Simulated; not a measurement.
Relaxation of fac-ScBr3(THF)3 (C₁₂H₂₄Br₃O₃Sc) with RKS r2SCAN-D4/def2-SVP.

```sh
$ dft run in.yaml --threads 4 --pin off --events-out ev --progress --plain --max-ram 46080MiB --backend cuda --devices 0, --max-vram 37GiB
```

```yaml
crystal:
  periodic: [false, false, false]
  atoms:
    - {symbol: Br, position_ang: [0.670230, 0.676550, 3.597450]}
    - {symbol: Br, position_ang: [3.564980, 0.766900, 0.748430]}
    - {symbol: Br, position_ang: [0.642570, 3.586040, 0.765600]}
    - {symbol: C, position_ang: [1.280070, -0.457400, -1.944870]}
    - {symbol: C, position_ang: [1.453570, -0.107040, -3.416070]}
    - {symbol: C, position_ang: [2.223800, 1.204600, -3.306040]}
    - {symbol: C, position_ang: [1.569140, 1.858230, -2.093100]}
    - {symbol: C, position_ang: [-1.964430, 1.262500, -0.506580]}
    - {symbol: C, position_ang: [-3.447390, 1.399570, -0.191910]}
    - {symbol: C, position_ang: [-3.387560, 2.149740, 1.134410]}
    - {symbol: C, position_ang: [-2.176140, 1.512810, 1.808250]}
    - {symbol: C, position_ang: [-0.470730, -1.978380, 1.246800]}
    - {symbol: C, position_ang: [-0.114220, -3.450690, 1.396460]}
    - {symbol: C, position_ang: [1.183820, -3.348760, 2.190450]}
    - {symbol: C, position_ang: [1.840170, -2.117340, 1.574070]}
    - {symbol: O, position_ang: [1.051370, 0.785790, -1.264350]}
    - {symbol: O, position_ang: [-1.311920, 1.024700, 0.750170]}
    - {symbol: O, position_ang: [0.771960, -1.286930, 1.050350]}
    - {symbol: Sc, position_ang: [1.065870, 1.097400, 1.118530]}
    - {symbol: H, position_ang: [0.428740, -1.114260, -1.747570]}
    - {symbol: H, position_ang: [2.196580, -0.918990, -1.553090]}
    - {symbol: H, position_ang: [1.993280, -0.877570, -3.959720]}
    - {symbol: H, position_ang: [0.483580, 0.054410, -3.888800]}
    - {symbol: H, position_ang: [3.275720, 1.005590, -3.101570]}
    - {symbol: H, position_ang: [2.144250, 1.826940, -4.193050]}
    - {symbol: H, position_ang: [2.283570, 2.454640, -1.516420]}
    - {symbol: H, position_ang: [0.723000, 2.493450, -2.380350]}
    - {symbol: H, position_ang: [-1.732360, 0.427450, -1.172810]}
    - {symbol: H, position_ang: [-1.580290, 2.195380, -0.941170]}
    - {symbol: H, position_ang: [-3.982100, 1.941230, -0.967290]}
    - {symbol: H, position_ang: [-3.903630, 0.417480, -0.059070]}
    - {symbol: H, position_ang: [-3.203100, 3.209190, 0.957660]}
    - {symbol: H, position_ang: [-4.287620, 2.039480, 1.732860]}
    - {symbol: H, position_ang: [-1.629280, 2.232510, 2.425870]}
    - {symbol: H, position_ang: [-2.459330, 0.653410, 2.427140]}
    - {symbol: H, position_ang: [-1.115620, -1.767460, 0.389620]}
    - {symbol: H, position_ang: [-0.948260, -1.607580, 2.163910]}
    - {symbol: H, position_ang: [-0.890020, -4.009490, 1.912530]}
    - {symbol: H, position_ang: [0.065870, -3.902770, 0.420000]}
    - {symbol: H, position_ang: [0.966180, -3.169330, 3.243140]}
    - {symbol: H, position_ang: [1.813600, -4.229570, 2.101630]}
    - {symbol: H, position_ang: [2.416590, -1.550810, 2.312560]}
    - {symbol: H, position_ang: [2.495490, -2.381650, 0.735930]}
basis:
  gaussian: {orbitals: def2-SVP, fitting: {mean_field: def2-universal-jkfit}}
hamiltonian: {xc: r2scan, dispersion: d4}
scf: {lower_state_search: "off"}
output: {orbitals: {seedname: orbitals}}
relax: {f_tol: 0.03, max_steps: 70}
```

Run time 34 s (4 threads of AMD EPYC 7R13 on a shared host and a share (37 GiB) of an NVIDIA H100 80GB HBM3), peak host memory 1 GiB.

Positions (Å) and forces (eV/Å) at steps 1, 2, 3, 4, 7, 9 of 9:

```xyz
43
step=1 energy=-249770.6363 eV
Br    0.670    0.677    3.597    0.105    0.094   -0.246
Br    3.565    0.767    0.748   -0.269    0.099    0.092
Br    0.643    3.586    0.766    0.096   -0.274    0.105
C     1.280   -0.457   -1.945   -0.040   -0.287   -0.133
C     1.454   -0.107   -3.416    0.068    0.321    0.567
C     2.224    1.205   -3.306   -0.447   -0.260    0.452
C     1.569    1.858   -2.093    0.215    0.339   -0.214
C    -1.964    1.262   -0.507   -0.128   -0.043   -0.292
C    -3.447    1.400   -0.192    0.557    0.071    0.336
C    -3.388    2.150    1.134    0.464   -0.432   -0.254
C    -2.176    1.513    1.808   -0.226    0.205    0.335
C    -0.471   -1.978    1.247   -0.286   -0.138   -0.053
C    -0.114   -3.451    1.396    0.315    0.568    0.083
C     1.184   -3.349    2.190   -0.257    0.458   -0.442
C     1.840   -2.117    1.574    0.338   -0.216    0.215
O     1.051    0.786   -1.264   -0.055    0.095    0.131
O    -1.312    1.025    0.750    0.141   -0.049    0.091
O     0.772   -1.287    1.050    0.091    0.138   -0.052
Sc    1.066    1.097    1.119   -0.346   -0.346   -0.385
H     0.429   -1.114   -1.748   -0.173   -0.186    0.117
H     2.197   -0.919   -1.553    0.165   -0.099    0.197
H     1.993   -0.878   -3.960    0.170   -0.367   -0.247
H     0.484    0.054   -3.889   -0.362    0.021   -0.208
H     3.276    1.006   -3.102    0.404   -0.054    0.052
H     2.144    1.827   -4.193    0.025    0.286   -0.363
H     2.284    2.455   -1.516   -0.005    0.075    0.213
H     0.723    2.493   -2.380   -0.176    0.152    0.021
H    -1.732    0.427   -1.173    0.126   -0.167   -0.183
H    -1.580    2.195   -0.941    0.198    0.168   -0.089
H    -3.982    1.941   -0.967   -0.241    0.171   -0.371
H    -3.904    0.417   -0.059   -0.202   -0.368    0.010
H    -3.203    3.209    0.958    0.044    0.409   -0.047
H    -4.288    2.039    1.733   -0.371    0.013    0.278
H    -1.629    2.233    2.426    0.212    0.000    0.082
H    -2.459    0.653    2.427    0.018   -0.177    0.154
H    -1.116   -1.767    0.390   -0.183    0.121   -0.172
H    -0.948   -1.608    2.164   -0.102    0.194    0.167
H    -0.890   -4.009    1.913   -0.369   -0.254    0.159
H     0.066   -3.903    0.420    0.028   -0.201   -0.367
H     0.966   -3.169    3.243   -0.062    0.043    0.407
H     1.814   -4.230    2.102    0.289   -0.363    0.022
H     2.417   -1.551    2.313    0.074    0.214    0.002
H     2.495   -2.382    0.736    0.156    0.025   -0.172
43
step=2 energy=-249770.8801 eV
Br    0.745    0.716    3.538    0.001   -0.131    0.213
Br    3.500    0.840    0.785    0.221    0.004   -0.125
Br    0.679    3.522    0.840   -0.130    0.221   -0.001
C     1.179   -0.482   -1.836    0.069   -0.049   -0.304
C     1.384   -0.143   -3.305    0.071    0.065    0.215
C     2.158    1.170   -3.197   -0.160   -0.030    0.108
C     1.479    1.863   -2.019    0.184    0.057   -0.287
C    -1.851    1.159   -0.528   -0.310    0.054   -0.061
C    -3.333    1.329   -0.224    0.211    0.074    0.071
C    -3.275    2.086    1.102    0.112   -0.156   -0.030
C    -2.098    1.425    1.814   -0.294    0.179    0.055
C    -0.495   -1.866    1.145   -0.051   -0.306    0.056
C    -0.151   -3.338    1.326    0.062    0.215    0.078
C     1.148   -3.238    2.125   -0.029    0.110   -0.158
C     1.844   -2.040    1.485    0.057   -0.291    0.181
O     0.922    0.789   -1.208    0.063   -0.005    0.325
O    -1.251    0.896    0.755    0.328    0.068    0.006
O     0.776   -1.227    0.921   -0.009    0.325    0.066
Sc    1.021    1.052    1.071   -0.165   -0.174   -0.170
H     0.324   -1.143   -1.637   -0.037   -0.016    0.028
H     2.091   -0.923   -1.395   -0.028    0.016    0.026
H     1.933   -0.931   -3.835    0.034   -0.086   -0.087
H     0.418    0.013   -3.809   -0.104   -0.013   -0.041
H     3.212    0.968   -2.962    0.095    0.000    0.038
H     2.115    1.784   -4.106    0.031    0.035   -0.092
H     2.175    2.452   -1.406   -0.041   -0.023    0.038
H     0.644    2.509   -2.331   -0.055    0.024    0.022
H    -1.618    0.320   -1.197    0.026   -0.036   -0.014
H    -1.419    2.087   -0.944    0.027   -0.026    0.014
H    -3.854    1.878   -1.018   -0.086    0.033   -0.088
H    -3.820    0.350   -0.095   -0.039   -0.106   -0.015
H    -3.060    3.148    0.920    0.037    0.096    0.001
H    -4.197    2.012    1.692   -0.092    0.028    0.033
H    -1.514    2.128    2.424    0.041   -0.040   -0.021
H    -2.406    0.577    2.445    0.023   -0.055    0.024
H    -1.144   -1.653    0.284   -0.015    0.029   -0.036
H    -0.954   -1.447    2.059    0.014    0.028   -0.025
H    -0.945   -3.883    1.850   -0.087   -0.089    0.031
H     0.024   -3.820    0.353   -0.011   -0.040   -0.106
H     0.925   -3.028    3.180   -0.003    0.037    0.096
H     1.768   -4.141    2.072    0.035   -0.092    0.029
H     2.412   -1.437    2.206   -0.022    0.039   -0.041
H     2.511   -2.329    0.658    0.025    0.024   -0.055
43
step=3 energy=-249770.9172 eV
Br    0.763    0.638    3.543   -0.002   -0.005    0.114
Br    3.507    0.855    0.708    0.117   -0.001   -0.003
Br    0.602    3.527    0.853   -0.010    0.116    0.000
C     1.196   -0.483   -1.842    0.034   -0.062   -0.151
C     1.391   -0.141   -3.310    0.022    0.014    0.103
C     2.168    1.171   -3.206   -0.078    0.024    0.048
C     1.494    1.865   -2.026    0.083    0.061   -0.169
C    -1.859    1.170   -0.529   -0.150    0.031   -0.066
C    -3.339    1.331   -0.221    0.101    0.020    0.018
C    -3.283    2.094    1.103    0.050   -0.076    0.024
C    -2.104    1.439    1.817   -0.173    0.083    0.058
C    -0.499   -1.871    1.159   -0.061   -0.152    0.029
C    -0.152   -3.341    1.331    0.013    0.103    0.023
C     1.146   -3.245    2.133    0.024    0.049   -0.076
C     1.844   -2.047    1.499    0.062   -0.172    0.082
O     0.956    0.788   -1.203   -0.052   -0.018    0.176
O    -1.246    0.927    0.755    0.180   -0.042   -0.014
O     0.773   -1.221    0.953   -0.019    0.178   -0.048
Sc    1.018    1.050    1.067   -0.084   -0.090   -0.087
H     0.338   -1.139   -1.635   -0.011    0.005    0.007
H     2.107   -0.932   -1.407   -0.020    0.019    0.016
H     1.933   -0.932   -3.851   -0.005   -0.008   -0.022
H     0.418    0.016   -3.805   -0.014   -0.006   -0.009
H     3.225    0.970   -2.971    0.012   -0.003    0.019
H     2.125    1.784   -4.118    0.022   -0.007   -0.014
H     2.187    2.460   -1.416   -0.018   -0.015    0.019
H     0.648    2.503   -2.329   -0.014   -0.013    0.003
H    -1.619    0.325   -1.190    0.006   -0.013    0.005
H    -1.433    2.096   -0.956    0.017   -0.021    0.018
H    -3.871    1.872   -1.018   -0.021   -0.006   -0.008
H    -3.817    0.346   -0.087   -0.010   -0.014   -0.006
H    -3.068    3.159    0.919    0.019    0.012   -0.003
H    -4.208    2.022    1.693   -0.013    0.022   -0.007
H    -1.522    2.140    2.431    0.020   -0.017   -0.014
H    -2.402    0.581    2.442    0.003   -0.014   -0.013
H    -1.141   -1.650    0.294    0.005    0.007   -0.011
H    -0.965   -1.457    2.071    0.018    0.017   -0.020
H    -0.949   -3.897    1.847   -0.008   -0.022   -0.006
H     0.026   -3.815    0.351   -0.006   -0.010   -0.015
H     0.923   -3.035    3.192   -0.004    0.019    0.012
H     1.765   -4.153    2.082   -0.008   -0.014    0.022
H     2.419   -1.446    2.217   -0.015    0.020   -0.018
H     2.504   -2.326    0.661   -0.013    0.003   -0.015
43
step=4 energy=-249770.9258 eV
Br    0.781    0.633    3.562   -0.005    0.006   -0.020
Br    3.526    0.872    0.704   -0.018   -0.006    0.005
Br    0.595    3.546    0.871    0.007   -0.017   -0.006
C     1.186   -0.485   -1.833    0.020   -0.055   -0.059
C     1.386   -0.144   -3.299   -0.001   -0.007    0.028
C     2.163    1.167   -3.194   -0.022    0.033    0.013
C     1.483    1.865   -2.024    0.043    0.047   -0.074
C    -1.850    1.156   -0.530   -0.055    0.020   -0.054
C    -3.328    1.322   -0.222    0.027   -0.002   -0.005
C    -3.270    2.089    1.098    0.014   -0.022    0.033
C    -2.100    1.430    1.817   -0.078    0.043    0.045
C    -0.502   -1.861    1.146   -0.055   -0.058    0.019
C    -0.156   -3.330    1.323   -0.007    0.028   -0.001
C     1.139   -3.233    2.128    0.033    0.013   -0.021
C     1.843   -2.044    1.487    0.047   -0.077    0.044
O     0.951    0.789   -1.191   -0.015   -0.005    0.082
O    -1.233    0.922    0.756    0.083   -0.010   -0.004
O     0.773   -1.209    0.947   -0.006    0.084   -0.013
Sc    1.023    1.054    1.071    0.002    0.001    0.004
H     0.324   -1.136   -1.626    0.005    0.010   -0.009
H     2.094   -0.936   -1.393   -0.017    0.010   -0.003
H     1.926   -0.936   -3.841   -0.014    0.018    0.009
H     0.412    0.014   -3.796    0.018   -0.001    0.005
H     3.219    0.965   -2.948   -0.022   -0.003    0.008
H     2.132    1.775   -4.112    0.011   -0.017    0.021
H     2.169    2.467   -1.411   -0.012   -0.001   -0.001
H     0.631    2.496   -2.330    0.002   -0.020   -0.005
H    -1.610    0.305   -1.184   -0.009    0.003    0.010
H    -1.419    2.078   -0.962   -0.004   -0.020    0.009
H    -3.862    1.859   -1.021    0.009   -0.015    0.019
H    -3.808    0.337   -0.085    0.005    0.018    0.000
H    -3.044    3.153    0.911    0.010   -0.022   -0.004
H    -4.200    2.031    1.685    0.021    0.012   -0.017
H    -1.516    2.125    2.436    0.000   -0.012   -0.001
H    -2.401    0.567    2.436   -0.006    0.001   -0.020
H    -1.138   -1.640    0.277    0.010   -0.009    0.004
H    -0.971   -1.442    2.054    0.010   -0.004   -0.018
H    -0.955   -3.886    1.837    0.018    0.009   -0.014
H     0.023   -3.806    0.343   -0.001    0.005    0.017
H     0.915   -3.012    3.185   -0.003    0.009   -0.022
H     1.753   -4.146    2.088   -0.018    0.021    0.011
H     2.424   -1.441    2.199   -0.001   -0.001   -0.012
H     2.496   -2.327    0.644   -0.021   -0.006    0.000
43
step=7 energy=-249770.9342 eV
Br    0.786    0.615    3.552    0.007   -0.002   -0.003
Br    3.519    0.874    0.684   -0.004    0.006   -0.002
Br    0.578    3.538    0.871   -0.002   -0.005    0.007
C     1.168   -0.482   -1.850   -0.007    0.019    0.031
C     1.413   -0.127   -3.304   -0.002    0.003   -0.020
C     2.191    1.180   -3.162    0.026   -0.005   -0.007
C     1.453    1.876   -2.032   -0.023   -0.014    0.043
C    -1.867    1.119   -0.524    0.032   -0.007    0.019
C    -3.334    1.333   -0.200   -0.021   -0.003    0.002
C    -3.236    2.119    1.106   -0.012    0.028   -0.005
C    -2.106    1.407    1.828    0.045   -0.022   -0.015
C    -0.502   -1.875    1.118    0.019    0.031   -0.006
C    -0.147   -3.332    1.342    0.003   -0.020   -0.003
C     1.140   -3.201    2.154   -0.004   -0.008    0.027
C     1.849   -2.054    1.455   -0.014    0.045   -0.023
O     0.934    0.790   -1.194    0.013    0.010   -0.046
O    -1.233    0.906    0.762   -0.047    0.013    0.006
O     0.772   -1.210    0.928    0.010   -0.048    0.013
Sc    1.016    1.045    1.062    0.010    0.010    0.009
H     0.291   -1.122   -1.676    0.003    0.000   -0.004
H     2.056   -0.949   -1.389   -0.001   -0.004   -0.005
H     1.965   -0.914   -3.838    0.005   -0.004    0.005
H     0.457    0.041   -3.830    0.006    0.001    0.001
H     3.229    0.972   -2.854   -0.016    0.004   -0.005
H     2.214    1.786   -4.081   -0.004   -0.002    0.012
H     2.091    2.513   -1.405   -0.012   -0.007   -0.015
H     0.585    2.463   -2.380    0.014   -0.002   -0.001
H    -1.660    0.243   -1.157   -0.004    0.007    0.002
H    -1.417    2.015   -0.986   -0.007   -0.004   -0.003
H    -3.863    1.870   -1.001    0.003    0.005   -0.004
H    -3.842    0.366   -0.039    0.002    0.008    0.000
H    -2.946    3.163    0.900   -0.006   -0.019    0.005
H    -4.167    2.125    1.693    0.017   -0.004   -0.005
H    -1.507    2.060    2.477   -0.012   -0.009   -0.004
H    -2.447    0.534    2.410   -0.002    0.012    0.000
H    -1.122   -1.684    0.229    0.001   -0.005    0.004
H    -0.992   -1.434    2.004   -0.004   -0.005   -0.002
H    -0.946   -3.881    1.863   -0.004    0.004    0.005
H     0.046   -3.838    0.380    0.000    0.001    0.007
H     0.906   -2.915    3.193    0.005   -0.006   -0.018
H     1.749   -4.118    2.173   -0.003    0.014   -0.004
H     2.468   -1.438    2.121   -0.006   -0.015   -0.012
H     2.458   -2.382    0.596   -0.003   -0.001    0.015
43
step=9 energy=-249770.9358 eV
Br    0.803    0.584    3.536    0.001    0.004    0.012
Br    3.504    0.892    0.652    0.009   -0.003    0.003
Br    0.555    3.524    0.889   -0.008    0.000    0.000
C     1.165   -0.482   -1.866    0.011   -0.004   -0.019
C     1.454   -0.122   -3.313   -0.004    0.001    0.001
C     2.211    1.194   -3.146    0.005   -0.015    0.012
C     1.425    1.878   -2.041   -0.004    0.026    0.000
C    -1.884    1.111   -0.524   -0.024    0.013   -0.007
C    -3.344    1.368   -0.194    0.002   -0.005   -0.001
C    -3.221    2.139    1.120    0.013    0.008   -0.016
C    -2.113    1.383    1.830   -0.002   -0.003    0.026
C    -0.504   -1.890    1.112   -0.002   -0.029    0.012
C    -0.145   -3.341    1.380   -0.001    0.004   -0.005
C     1.151   -3.185    2.174   -0.017    0.014    0.006
C     1.849   -2.063    1.428    0.027    0.001   -0.005
O     0.913    0.786   -1.211    0.004    0.005   -0.005
O    -1.249    0.883    0.759    0.000    0.016    0.004
O     0.768   -1.225    0.906    0.007   -0.008    0.003
Sc    1.003    1.033    1.048    0.010    0.004    0.004
H     0.283   -1.124   -1.721    0.008    0.005   -0.004
H     2.040   -0.951   -1.383   -0.006    0.004   -0.005
H     2.033   -0.904   -3.828   -0.002    0.003    0.005
H     0.514    0.035   -3.872    0.011   -0.002    0.005
H     3.241    1.000   -2.802   -0.018    0.002   -0.006
H     2.257    1.802   -4.063   -0.005   -0.006    0.008
H     2.029    2.537   -1.403   -0.010   -0.014   -0.009
H     0.554    2.441   -2.420    0.012   -0.009    0.006
H    -1.706    0.228   -1.156   -0.004    0.009    0.006
H    -1.412    1.993   -0.990   -0.008   -0.007    0.003
H    -3.856    1.930   -0.990    0.004   -0.001    0.002
H    -3.884    0.417   -0.041    0.005    0.010   -0.003
H    -2.895    3.174    0.925   -0.007   -0.018    0.003
H    -4.150    2.168    1.708    0.011   -0.006   -0.007
H    -1.502    2.005    2.498   -0.008   -0.009   -0.010
H    -2.483    0.506    2.391    0.007    0.010   -0.007
H    -1.124   -1.728    0.217    0.006   -0.005    0.009
H    -0.997   -1.426    1.984    0.005   -0.007   -0.007
H    -0.940   -3.870    1.928    0.002    0.005   -0.002
H     0.038   -3.880    0.434   -0.003    0.005    0.010
H     0.930   -2.863    3.205    0.003   -0.006   -0.019
H     1.760   -4.101    2.216   -0.006    0.009   -0.006
H     2.491   -1.435    2.061   -0.013   -0.008   -0.011
H     2.436   -2.422    0.564   -0.010    0.007    0.012
```

Single mean-field runs in def2-SVP are fitted with def2-universal-jkfit. Another isomer (singlet) lies 0.15 eV lower at PBE0-D4/def2-TZVP; other spin states weren't run for this one.
